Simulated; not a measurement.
Neutral meitnerium, 109 electrons, occupied as [Rn] 5f14 6d7 7s2 (a chosen configuration; the ground configuration is not known).

All-electron calculation, scalar-relativistic Kohn-Sham, LDA (Slater exchange, Perdew-Zunger correlation), spin-polarised, spherical densities, point nucleus; open shells are filled with parallel spins first (spin-orbit coupling, left out, can overturn this in heavy ions). Program: a radial shooting solver on a logarithmic mesh with Libxc functionals.

Energy parts (eV):
| part | energy |
|---|---|
| total | -1188627.13 |
| kinetic | 1559488.60 |
| electron-nucleus | -3157688.39 |
| Hartree | 426679.03 |
| exchange-correlation | -17106.38 |

Orbitals (lengths in bohr, moments of r in powers of bohr; <r^-3> diverges for s and p1/2):
| orbital | occ. | eigenvalue (eV) | <r^4> | <r^-3> | <r> |
|---|---|---|---|---|---|
| 1s up | 1 | -179506.6 | 7.266e-08 | - | 0.01026 |
| 1s down | 1 | -179506.5 | 7.266e-08 | - | 0.01026 |
| 2s up | 1 | -36059.92 | 9.028e-06 | - | 0.04314 |
| 2s down | 1 | -36059.84 | 9.028e-06 | - | 0.04314 |
| 2p up | 3 | -27442.86 | 0.00001058 | 102000 | 0.04308 |
| 2p down | 3 | -27442.78 | 0.00001058 | 102000 | 0.04308 |
| 3s up | 1 | -9579.635 | 0.0003213 | - | 0.1125 |
| 3s down | 1 | -9579.595 | 0.0003213 | - | 0.1125 |
| 3p up | 3 | -7276.034 | 0.0004647 | 26540 | 0.1217 |
| 3p down | 3 | -7275.994 | 0.0004647 | 26540 | 0.1217 |
| 3d up | 5 | -5830.679 | 0.0003718 | 2419 | 0.1120 |
| 3d down | 5 | -5830.619 | 0.0003718 | 2419 | 0.1120 |
| 4s up | 1 | -2687.361 | 0.006052 | - | 0.2402 |
| 4s down | 1 | -2687.291 | 0.006052 | - | 0.2402 |
| 4p up | 3 | -1942.991 | 0.009674 | 7605 | 0.2685 |
| 4p down | 3 | -1942.922 | 0.009673 | 7605 | 0.2685 |
| 4d up | 5 | -1392.947 | 0.01177 | 650.9 | 0.2772 |
| 4d down | 5 | -1392.869 | 0.01177 | 650.9 | 0.2772 |
| 4f up | 7 | -870.0033 | 0.01093 | 152.5 | 0.2640 |
| 4f down | 7 | -869.9294 | 0.01093 | 152.5 | 0.2640 |
| 5s up | 1 | -674.1435 | 0.08962 | - | 0.4767 |
| 5s down | 1 | -673.9930 | 0.08962 | - | 0.4767 |
| 5p up | 3 | -428.3864 | 0.1635 | 2132 | 0.5508 |
| 5p down | 3 | -428.2426 | 0.1634 | 2132 | 0.5508 |
| 5d up | 5 | -230.9025 | 0.2895 | 158.7 | 0.6253 |
| 5d down | 5 | -230.7412 | 0.2888 | 158.7 | 0.6251 |
| 5f up | 7 | -50.0686 | 0.8783 | 25.26 | 0.7771 |
| 5f down | 7 | -49.7398 | 0.8619 | 25.38 | 0.7747 |
| 6s up | 1 | -113.7553 | 1.726 | - | 0.9958 |
| 6s down | 1 | -113.1061 | 1.706 | - | 0.9933 |
| 6p up | 3 | -51.2936 | 4.694 | 388.1 | 1.261 |
| 6p down | 3 | -50.1700 | 4.640 | 393.1 | 1.256 |
| 6d up | 5 | -6.6412 | 39.70 | 14.02 | 1.970 |
| 6d down | 2 | -5.3352 | 46.99 | 13.70 | 2.016 |
| 7s up | 1 | -8.8655 | 98.74 | - | 2.644 |
| 7s down | 1 | -7.8797 | 112.7 | - | 2.715 |

The highest occupied level is 6d down at -5.335 eV. The density falls to 0.001 e/bohr^3 at r = 4.53 bohr. Summed over all electrons, <r^2> = 81.60 bohr^2, which gives a Langevin (diamagnetic) susceptibility term of -64.6 x 10^-6 cm^3/mol. Spin moment in Bohr magnetons: 3.

Time and hardware: the run behind this took 0.4 s of wall time on one thread (processor not recorded).
